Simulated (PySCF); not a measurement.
# Correlation energy of Rn (radon, neutral)

[Rn], closed-shell 1S. Computed with PySCF 2.14 in x2c-TZVPPall with one added diffuse shell each of s, p, d, f type (12s8p7d4f, 99 functions), with the spin-free X2C one-electron Hamiltonian (Gaussian nucleus). Frozen: [Xe] 4f14 5d10; 8 electrons correlated.

MP2 pair energies summed by pair of shells (mhartree):

```tsv
pair	energy	share (%)
6p-6p	-93.62	72.8
6s-6p	-29.92	23.3
6s-6s	-5.05	3.9
```

Total MP2 correlation energy: -128.59 mhartree.

Same-spin part -31.74 and opposite-spin part -96.84 mhartree; SCS-MP2 scales them by 1/3 and 6/5 to -126.79 mhartree.
